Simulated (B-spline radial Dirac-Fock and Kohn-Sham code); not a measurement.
Compton profile of Pa⁴⁵⁺

System: Pa⁴⁵⁺, configuration [Kr] 4d10.

Input file task.json (cfg lists n, l and occupation; rrms is the nuclear radius in fm):

```json
{"items": [{
  "Z": 91,
  "q": 45,
  "cfg": [[1, 0, 2], [2, 0, 2], [2, 1, 6], [3, 0, 2], [3, 1, 6], [3, 2, 10], [4, 0, 2], [4, 1, 6], [4, 2, 10]],
  "A": 231,
  "rrms": 5.6995,
  "do": ["scatter"],
  "s": [0.0, 0.04, 0.06, 0.07, 0.09, 0.11, 0.15, 0.18, 0.23, 0.3, 0.37, 0.47, 0.6, 0.76, 0.96, 1.22, 1.55, 1.96, 2.48, 3.14, 3.98, 5.04, 6.39],
  "pz": [0, 0.1, 0.2, 0.3, 0.4, 0.5, 0.6, 0.8, 1.0, 1.2, 1.4, 1.6, 1.8, 2.0, 2.5, 3.0, 4.0, 5.0, 7.0, 10.0, 15.0, 20.0, 30.0, 40.0, 60.0, 100.0],
  "hv_scatter": [5000, 8047.8, 17479.3, 20000, 50000, 100000, 200000, 500000]
}]}
```

Command: `python xray_run.py task.json out`

Calculated with a B-spline atomic structure program, using the impulse approximation on configuration-average Dirac-Fock orbitals. pz is in atomic units of momentum; subshell profiles are per electron, for a selection of subshells; open shells are spread over both j values by their weights.

```csv
pz,J total,J 2p3/2,J 3p1/2,J 3p3/2,J 4d5/2
0,1.904,0.0154,0.0342,0.0378,0.0535
0.5,1.901,0.0154,0.0342,0.0378,0.0535
0.6,1.899,0.0154,0.0342,0.0378,0.0535
0.8,1.894,0.0154,0.0342,0.0378,0.0535
1,1.889,0.0154,0.0342,0.0378,0.0535
1.2,1.882,0.0154,0.0342,0.0378,0.0535
1.4,1.874,0.0154,0.0342,0.0378,0.0535
1.6,1.864,0.0154,0.0342,0.0378,0.0535
1.8,1.853,0.0154,0.0342,0.0378,0.0535
2,1.841,0.0154,0.0342,0.0378,0.0535
2.5,1.804,0.0154,0.0341,0.0377,0.0534
3,1.759,0.0154,0.0340,0.0376,0.0531
4,1.642,0.0154,0.0337,0.0370,0.0517
5,1.495,0.0154,0.0331,0.0360,0.0485
7,1.164,0.0153,0.0306,0.0324,0.0361
10,0.7585,0.0150,0.0241,0.0235,0.0146
15,0.4407,0.0139,0.0115,0.00912,0.00315
20,0.2826,0.0121,0.00404,0.00290,0.00284
30,0.1214,0.00744,0.00129,0.00168,0.00113
40,0.05855,0.00390,0.00118,0.00126,0.000287
60,0.01914,0.000931,0.000497,0.000340,2.10e-05
100,0.004479,7.12e-05,6.49e-05,2.44e-05,< 1e-6
```

J(0) = 1.904. The 4d5/2 subshell gives the largest part, 17 %.

Mean momentum ⟨p⟩ by subshell (a.u.): 1s1/2 109, 2s1/2 38.7, 2p1/2 50.3, 2p3/2 40.8, 3s1/2 19.5, 3p1/2 23.1, 3p3/2 20.3, 3d3/2 24.3, 3d5/2 23.5, 4s1/2 11.4, 4p1/2 12.8, 4p3/2 11.7, 4d3/2 13.2, 4d5/2 12.9.
